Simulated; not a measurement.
Task: These are the eigenvalues of the occupied orbitals of an atom or ion with whole-number occupations (hartree). Calculated with a radial shooting solver on a logarithmic mesh with Libxc functionals: Dirac Kohn-Sham, PBE, spin-unpolarised, spherical densities, point nucleus.

1s1/2: -4606.238
2s1/2: -870.9293
2p1/2: -840.3359
2p3/2: -674.9984
3s1/2: -222.2038
3p1/2: -208.3611
3p3/2: -169.9380
3d3/2: -148.4297
3d5/2: -140.7858
4s1/2: -57.78619
4p1/2: -51.50199
4p3/2: -41.32235
4d3/2: -31.44377
4d5/2: -29.59378
4f5/2: -16.59181
4f7/2: -16.09647
5s1/2: -13.11886
5p1/2: -10.62484
5p3/2: -8.12509
5d3/2: -4.49675
5d5/2: -4.12546
6s1/2: -2.08047
6p1/2: -1.36227
6p3/2: -0.97475
7s1/2: -0.33122
5f5/2: -0.33110
5f7/2: -0.28903

Which element is it, and in what charge state? The configuration may be excited. Open shells, if any, fill j = l - 1/2 first.

Result: Z = 95, americium, charge +1: Am+ in [Rn] 5f7 7s1. The list shows which subshells hold electrons but not how many an open one holds; the 1s level, -4606.2 hartree, gives Z - s = 96.0 by -(Z - s)^2/2, which with screening and relativity narrows Z to a few neighbours, and the depths of the outer levels then fix element, charge and occupations together.

Run time: the run behind this took 0.19 s on one thread (processor not recorded).
